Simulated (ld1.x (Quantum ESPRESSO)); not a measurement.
Varying the ultrasoft potential for neptunium (Np)

Base potential:

ld1.x (Quantum ESPRESSO) 7.5 input, shortened:

```
&input
   title='Np', zed=93., rel=1, dft='WC', iswitch=3,
   config='[Rn] 5f4 6d1 7s1.75 7p0.25'
 /
 &inputp
   pseudotype=3, tm=.true., lloc=-1, rcloc=1.35,
   nlcc=.true., new_core_ps=.true.
 /
8
6S  1  0   2.00   0.00  1.80  2.00  0.0
7S  2  0   1.75   0.00  1.80  2.00  0.0
6P  2  1   6.00   0.00  2.50  3.05  0.0
7P  3  1   0.25   0.00  2.50  3.05  0.0
6D  3  2   1.00   0.00  2.25  2.65  0.0
6D  3  2   0.00   2.00  2.25  2.65  0.0
5F  4  3   4.00   0.00  1.00  1.10  0.0
5F  4  3   0.00   1.60  1.00  1.10  0.0
 &test
   configts(1)='5f4 6s2 6p6 6d1 7s1.75 7p0.25'
 /
```

All-electron outer shells of the reference configuration (Wu–Cohen, scalar-relativistic, ld1.x):

| shell | level (eV) | outermost node (bohr) | outermost maximum (bohr) |
| --- | --- | --- | --- |
| 5p | -217.70 | 0.40 | 0.69 |
| 5d | -104.98 | 0.42 | 0.78 |
| 6s | -50.36 | 0.76 | 1.32 |
| 6p | -24.37 | 0.87 | 1.58 |
| 5f | -4.63 | 0.43 | 1.02 |
| 7s | -4.58 | 1.71 | 3.38 |
| 6d | -2.58 | 1.05 | 2.35 |
| 7p | -1.27 | 2.17 | 4.79 |

Cutoffs, loose and tight: the cutoffs (Ry, on a coarse ladder) from which the occupation-weighted sum of valence levels, in a spherical-Bessel basis at the reference potential, stays within 10 and 1 mRy of its value at 400 Ry. They do not see the model core or the augmentation charge, which bear on the density cutoff. Test errors are all-electron minus pseudo excitation energies from the reference, over the configurations 5f4 6s2 6p6 6d1 7s2 7p0; 5f4 6s2 6p6 6d1 7s1 7p0; 5f4 6s2 6p6 6d1 7s0 7p0; 5f4 6s2 6p6 6d1 7s0 7p1; 5f5 6s2 6p6 6d1 7s0 7p0; 5f3 6s2 6p6 6d2 7s1 7p0; 5f4 6s2 6p6 6d2 7s0 7p0. A dash means not determined; rows that change the core or the reference have their own tests. The largest error is taken over the tests solved by every variant that gives reliable tests at all: 5f3 6s2 6p6 6d2 7s1 7p0; 5f4 6s2 6p6 6d1 7s0 7p0; 5f4 6s2 6p6 6d1 7s0 7p1; 5f4 6s2 6p6 6d1 7s1 7p0; 5f5 6s2 6p6 6d1 7s0 7p0.

A true bound ghost makes a file unfit for plane-wave use even where its test errors are small: the radial tests pick states by their node count and pass the ghost by.

Cutoffs are not given where the Bessel-basis levels miss the radial ones by over 6 mRy, ghosts where they miss by over 20 mRy; a channel whose overlap is not positive is not tested.

The default core radius of the base comes out at 1.08 bohr.

A file whose overlap is not positive is unfit for use, and its test errors describe a broken file.

```tsv
change	outcome	bound ghosts	largest test error (meV)
base	generated, overlap not positive	not determined (overlap not positive)	+1637
local potential all-electron potential smoothed inside 2.80 bohr (lloc = -1)	failed: chargeps: negative rho	–	–
local potential all-electron potential smoothed inside 1.46 bohr (lloc = -1)	failed: chargeps: negative rho	–	–
functional PBE	failed: chargeps: negative rho	–	–
```

What comes out with this change to the base: core correction Bessel-smoothed model core inside 0.56 bohr?

outcome: generated, overlap not positive; bound ghosts: not determined (overlap not positive); largest test error (meV): +1008. A file whose overlap is not positive is unfit for use, and its test errors describe a broken file.

What comes out with this change to the base: waves 6d (bound): rcut 2.25, rcutus 3.28 bohr; 6d channel at 2 Ry: rcut 2.25, rcutus 3.28 bohr?

outcome: generated, overlap not positive; bound ghosts: not determined (overlap not positive); largest test error (meV): +1365. A file whose overlap is not positive is unfit for use, and its test errors describe a broken file.

What comes out with this change to the base: augmentation PSQ, inside the norm-conserving radii?

outcome: generated, overlap not positive; bound ghosts: s (p, d not tested, overlap not positive); largest test error (meV): -304. A file whose overlap is not positive is unfit for use, and its test errors describe a broken file.

Time and hardware: 7 timed runs behind this (3 unconverged or failed) lasted 0.71 to 4.3 s of wall time each (median 2.5 s), on one thread (processor not recorded).
